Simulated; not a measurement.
A set of 12 reactions (ligand exchange), with CCSD(T)/CBS values in kJ/mol:

```tsv
reaction	ΔE
`N[Si](O)(S)S` + H₂Se → `N[Si](O)(S)[SeH]` + H₂S	-5.3
`O[SiH2][AlH][SnH3]` + NH₃ → `[NH2][AlH][SiH2]O` + `[SnH4]`	-45.5
`C[O][In]([OH])[F]` + `O[SiH3]` → `[OH][In]([F])[O][SiH3]` + CH₃OH	-23.3
`C[SiH2][GaH][Br]` + NH₃ → `[NH2][GaH][Br]` + `C[SiH3]`	-28.8
`C/C=N/C[SiH3]` + `C[O][Al]([OH])[OH]` → `C[O][Al]([OH])[O][SiH3]` + `C/C=N/C`	-117.0
`CO[Si](F)(F)C#N` + H–F → `CO[Si](F)(F)F` + `C#N`	-117.2
`OC1=C([SiH2]Cl)C1` + `C=CCN` → `C=CCN[SiH2]Cl` + `OC1=CC1`	-36.2
`O[SiH](S)[SnH3]` + CH₃OH → `CO[SiH](O)S` + `[SnH4]`	-93.1
`N[CH2][Zn][AsH2]` + `S[S][GeH3]` → `[GeH3][S]S[AsH2]` + `N[CH2][ZnH]`	55.4
`S[SiH](Cl)[SeH]` + `O[SiH3]` → `[SiH3]O[SiH](S)Cl` + H₂Se	-58.8
`[F][AlH][CH2][GeH3]` + `C[SeH]` → `C[Se][AlH][F]` + `[CH3][GeH3]`	-106.7
`F[SiH](F)S[SiH2]Cl` + `O[SiH2]S` → `O[SiH2]S[SiH2]Cl` + `F[SiH](F)S`	-6.8
```

Gas-phase electronic energies from the program, PBE0-D4/def2-TZVP geometries. CBS: MP2 limit from def2 TZ/QZ plus the TZ coupled-cluster correction, frozen cores. This one scheme is used for every species. Double bonds are as drawn, so ΔE can hold a change between cis and trans. Functionals use def2-TZVPP. B3LYP here is the variant with VWN-RPA as its local correlation; programs differ in this. Elements past krypton have def2 core potentials. For As, Br, Ga, Ge, In, Se, Sn outer-core shells are correlated without core-valence functions, which leaves a few kJ/mol of doubt a bond. Scalar relativity is left out up to krypton. One conformer a species, not always the lowest.

Q: Give the mean, mean absolute and largest difference (level minus CCSD(T)/CBS, kJ/mol) for: PBE-D4, B3LYP-D4, ωB97X-V, ωB97M-V, PBE, r2SCAN, PBE0, B3LYP, MP2/def2-TZVPP, SCS-MP2/def2-TZVPP, CCSD/def2-TZVPP, CCSD(T)/def2-TZVPP, SCS-MP2/def2-QZVPP, HF/CBS(def2). (An estimate is asked.)

A: Computed: 
| level | mean | mean absolute | largest |
| --- | --- | --- | --- |
| PBE-D4 | 6.8 | 8.9 | 17.5 |
| B3LYP-D4 | -1.5 | 3.7 | -12.6 |
| ωB97X-V | -2.0 | 3.5 | -9.7 |
| ωB97M-V | -1.9 | 3.6 | -10.2 |
| PBE | 6.9 | 8.0 | 15.2 |
| r2SCAN | -0.5 | 3.3 | -6.2 |
| PBE0 | 4.0 | 4.4 | 10.1 |
| B3LYP | -1.3 | 3.9 | -10.2 |
| MP2/def2-TZVPP | -2.5 | 3.2 | -8.8 |
| SCS-MP2/def2-TZVPP | -4.5 | 5.3 | -12.8 |
| CCSD/def2-TZVPP | -3.3 | 4.3 | -11.6 |
| CCSD(T)/def2-TZVPP | -2.1 | 3.1 | -9.2 |
| SCS-MP2/def2-QZVPP | -3.7 | 4.0 | -9.6 |
| HF/CBS(def2) | -11.4 | 14.0 | -30.2 |

The largest T1 diagnostic in the set is 0.017, for `C[O][In]([OH])[F]` (customary mark 0.02).

CCSD(T)/CBS is a level of theory with its own doubt, and the functionals carry their triple-zeta basis error, so these figures describe this set and don't rank the functionals.

Wall times of runs on species here (2 to 14 atoms): PBE-D4/def2-TZVPP single point (43 runs), 0.2 to 23 s each on 2 to 4 threads, plus one NVIDIA H100 GPU for 2 of the runs; B97M-V/def2-TZVPP single point (39 runs), 0.45 to 19 s each on 2 to 4 threads, plus one NVIDIA H100 GPU for one of the runs; MP2/def2-QZVPP single point (33 runs), 3.4 to 55 s each on 2 to 4 threads, plus one NVIDIA H100 GPU for 2 of the runs; PBE0-D4/def2-TZVP vibrational analysis (39 runs), 1.2 s to 3.4 min each on 2 to 4 threads, plus one NVIDIA H100 GPU for one of the runs. They ran on various AMD EPYC, Arm Neoverse and Intel Xeon processors (where recorded). Some hosts and some GPUs were shared, and the program was a development build.
